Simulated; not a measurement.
**Four-centre ligand exchange**

Start structure (InH4O2F, singlet), relaxed at PBE0-D4/def2-TZVP:

```xyz
8
angstrom
In -0.1371 -0.5037 -0.3519
H 1.3106 -1.3739 -0.0675
O -0.4885 0.6767 -1.9011
O -1.8337 -0.7315 0.6415
H 1.7287 1.1463 1.5523
F 0.8913 1.3260 1.2047
H 0.2813 0.7950 -2.4607
H -1.7526 -1.3348 1.3827
```

The step: InH₃O₂ ([OH][InH][OH]) + HF → InH₂O₂F ([OH][In]([OH])[F]) + H₂; bonds formed: In1–F6, H2–H5; bonds broken: In1–H2, H5–F6. Computed with an electronic-structure code (basis: def2-TZVPP and def2-QZVPP); correlated methods freeze the cores. Filled d shells of the heavier atoms are correlated. Core potentials replace the inner electrons of the atoms past krypton. The def2 sets are not built for correlating such inner shells, so the correlated values are less sure here. Extrapolation: Hartree–Fock as exp(−7.88 √X), correlation as X^−2.97. Energies below are by CCSD(T) at an estimated basis limit (MP2 extrapolated from triple and quadruple zeta, plus CCSD(T) − MP2 in triple zeta).

What are the electronic barrier and the energy of the step, from the start structure to the end structure? (An estimate is asked for; the value comes from the calculation.)

By the calculation: Barrier 17.92 kcal/mol; step energy -4.89 kcal/mol (downhill); reverse barrier, their difference, 22.81 kcal/mol. Barrier and step energy count from the start structure, the reverse barrier from the end structure.

The saddle point: One imaginary mode of 1012i cm⁻¹.
| pair | start (Å) | saddle (Å) | end (Å) |
| --- | --- | --- | --- |
| In1–F6 | 2.61 | 2.18 | 1.96 |
| H2–H5 | 3.02 | 0.99 | 0.75 |
| In1–H2 | 1.71 | 1.99 | 2.73 |
| H5–F6 | 0.92 | 1.21 | 2.67 |

Zero-point energy (harmonic, PBE0-D4): ZPE is 26.80 kcal/mol at the start and 25.63 kcal/mol at the saddle, so the barrier goes from 17.92 to 16.75 kcal/mol.

No T1 diagnostic of these runs exceeds 0.017.

Labels in which every atom is bracketed show which atoms are joined, not bond orders.

For scale, one of the runs: CCSD(T)/def2-TZVPP, 199 basis functions, launched by `dft run in.yaml --threads 4 --pin off --events-out ev --progress --plain --max-ram 9574MiB`. The run took 86 s on 4 CPU threads of an Arm Neoverse V1 (shared host), with 2.9 GiB of host memory at its peak.
